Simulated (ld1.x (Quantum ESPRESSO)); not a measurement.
Scattering properties, TM potential for silver

ld1.x (Quantum ESPRESSO) 7.5 input, shortened:

```
&input
   title='Ag', zed=47., rel=1, dft='PZ', iswitch=3,
   config='[Kr] 4d10 5s0 5p0'
 /
 &inputp
   pseudotype=2, tm=.true., lloc=0,
   nlcc=.false.
 /
3
4P  2  1   6.00   0.00  1.20  1.20  0.0
4D  3  2  10.00   0.00  1.55  1.55  0.0
4S  1  0   2.00   0.00  1.60  1.60  0.0
 &test
   configts(1)='4s2 4p6 4d10 5s0 5p0'
 /
```

The phase is arctan(r·u′/u) with u = r·R(r), unwrapped; energies in Ry, scanned from -10 to 5 Ry. A pole is an energy at which the radial function vanishes at the test radius. The pseudo phase is shifted by a multiple of π to meet the all-electron one at the reference energy, and phase errors are pseudo minus all-electron; the curves can meet again beyond the range given. Levels narrower than the energy grid can be missing from the lists of poles.

Task: For each channel, where are the poles, and over which energies does the pseudopotential scatter like the atom?

Result:

```csv
channel,radius (bohr),reference energy (Ry),"poles, all-electron","poles, pseudo",unbroken range about the reference energy with phases within 0.05 rad,phase error 1 Ry above the reference energy (rad)
s,1.74,-7.60,-7.24,"-7.24, 4.15",below -3.5,-0.007
p,1.74,-4.92,-4.29,-4.31,below -1.2,-0.008
d,1.74,-1.17,0.35,0.21,below 1.2,-0.015
```

Phases in the p channel:

```csv
E (Ry),all-electron,pseudo
-10.00,1.351,1.348
-9.76,1.346,1.343
-9.52,1.341,1.337
-9.28,1.335,1.331
-9.04,1.329,1.325
-8.80,1.322,1.318
-8.56,1.315,1.310
-8.32,1.306,1.301
-8.08,1.296,1.291
-7.84,1.285,1.279
-7.60,1.272,1.265
-7.36,1.256,1.248
-7.12,1.236,1.228
-6.88,1.212,1.202
-6.64,1.179,1.168
-6.40,1.133,1.120
-6.16,1.063,1.047
-5.92,0.944,0.923
-5.68,0.703,0.674
-5.44,0.122,0.088
-5.20,-0.756,-0.765
-4.96,-1.218,-1.218
-4.72,-1.415,-1.417
-4.48,-1.519,-1.522
-4.24,-1.583,-1.588
-4.00,-1.627,-1.634
-3.76,-1.660,-1.669
-3.52,-1.686,-1.697
-3.28,-1.708,-1.721
-3.04,-1.727,-1.742
-2.80,-1.745,-1.762
-2.56,-1.761,-1.781
-2.32,-1.776,-1.800
-2.08,-1.791,-1.819
-1.84,-1.806,-1.838
-1.60,-1.821,-1.859
-1.36,-1.837,-1.881
-1.12,-1.854,-1.904
-0.88,-1.871,-1.931
-0.64,-1.889,-1.960
-0.40,-1.910,-1.994
-0.16,-1.932,-2.034
0.08,-1.956,-2.081
0.32,-1.984,-2.138
0.56,-2.015,-2.208
0.80,-2.050,-2.296
1.04,-2.092,-2.408
1.28,-2.141,-2.552
1.52,-2.199,-2.737
1.76,-2.270,-2.965
2.00,-2.356,-3.222
2.24,-2.463,-3.480
2.48,-2.595,-3.708
2.72,-2.756,-3.894
2.96,-2.948,-4.039
3.20,-3.161,-4.152
3.44,-3.379,-4.239
3.68,-3.583,-4.309
3.92,-3.761,-4.365
4.16,-3.909,-4.411
4.40,-4.028,-4.449
4.64,-4.124,-4.482
4.88,-4.203,-4.510
```

The calculation behind this took 2.1 s of wall time on one thread (processor not recorded).
